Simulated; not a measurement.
The numbers below are computed, except where a source is named.
Bi8+, 75 electrons, occupied as [Xe] 4f14 5d7. Level of theory: scalar-relativistic Kohn-Sham, OLYP, spin-unpolarised, spherical densities, point nucleus (a radial shooting solver on a logarithmic mesh with Libxc functionals).

X-ray form factor f0, the Fourier transform of the density (f0(0) = 75):

sin(theta)/lambda (1/angstrom),f0 (electrons)
0.05,74.557
0.1,73.265
0.15,71.232
0.2,68.616
0.25,65.599
0.3,62.362
0.4,55.832
0.5,49.872
0.6,44.778
0.8,36.838
1,30.763
1.25,24.774
1.5,20.387
2,15.437

The calculation behind this took 0.16 s of wall time on one thread (processor not recorded).
